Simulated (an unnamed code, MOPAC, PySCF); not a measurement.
Constitutional and geometric isomers with formula CH5NSi2. All species are isolated molecules in the gas phase. One relaxed conformer stands for each flexible species; it need not be the lowest. Strings in code marks are SMILES.

Quantity: electronic energy of isomers of CH5NSi2 relative to `C1=N[SiH2][SiH2]1`, in kJ/mol. The restricted reference of `[SiH2]=CN=[SiH2]`, `N=C=[SiH][SiH3]`, `C1N=[SiH][SiH2]1`, `C=N[SiH]=[SiH2]`, `N[SiH]=C=[SiH2]`, `N=C1[SiH2][SiH2]1` and `[H]/N=[SiH]/[SiH]=C` is unstable towards unrestricted orbitals. Semi-empirical values (MOPAC) are differences of heats of formation.

Level 1: frozen-core CCSD(T)/cc-pVTZ // B3LYP-D3(BJ)/def2-TZVP (unnamed code)
Level 2: SVWN5/6-31G* // B3LYP-D3(BJ)/def2-TZVP (PySCF)
Level 3: HF/cc-pVTZ // B3LYP-D3(BJ)/def2-TZVP (unnamed code)
Level 4: PM7 // B3LYP-D3(BJ)/def2-TZVP (MOPAC)

```
species                                          level 2  level 3  level 4
-----------------------------------------------  -------  -------  -------
`N=C1[SiH2][SiH2]1`                                117.6    155.7     54.6
`C1=[SiH][SiH2]N1`                                 -1.25     69.0    116.7
`[H]/N=[SiH]/[SiH]=C` (C–Si–Si–N torsion 180°)     112.8    146.7    128.8
`C=[SiH]N=[SiH2]` (C–Si–N–Si torsion 32°)           58.1     52.2     8.81
`C1N=[SiH][SiH2]1`                                  64.4    139.8    119.1
`[H]/N=[SiH]\C=[SiH2]` (N–Si–C–Si torsion 180°)     92.0    105.0    103.4
`N[SiH]=C=[SiH2]`                                  100.9    103.9     57.5
`[SiH2]=CN=[SiH2]` (Si–C–N–Si torsion 180°)        138.2    213.0     98.8
`N=C=[SiH][SiH3]`                                   83.8    125.8    190.3
`C=N[SiH]=[SiH2]` (C–N–Si–Si torsion 168°)          81.4    110.3    105.4
```

Task: What does level 1 give for each?

Result: 
- `N=C1[SiH2][SiH2]1`: 133.5
- `C1=[SiH][SiH2]N1`: 37.03
- `[H]/N=[SiH]/[SiH]=C` (C–Si–Si–N torsion 180°): 94.3
- `C=[SiH]N=[SiH2]` (C–Si–N–Si torsion 32°): 40.21
- `C1N=[SiH][SiH2]1`: 85.8
- `[H]/N=[SiH]\C=[SiH2]` (N–Si–C–Si torsion 180°): 72.0
- `N[SiH]=C=[SiH2]`: 86.2
- `[SiH2]=CN=[SiH2]` (Si–C–N–Si torsion 180°): 166.8
- `N=C=[SiH][SiH3]`: 97.7
- `C=N[SiH]=[SiH2]` (C–N–Si–Si torsion 168°): 89.2
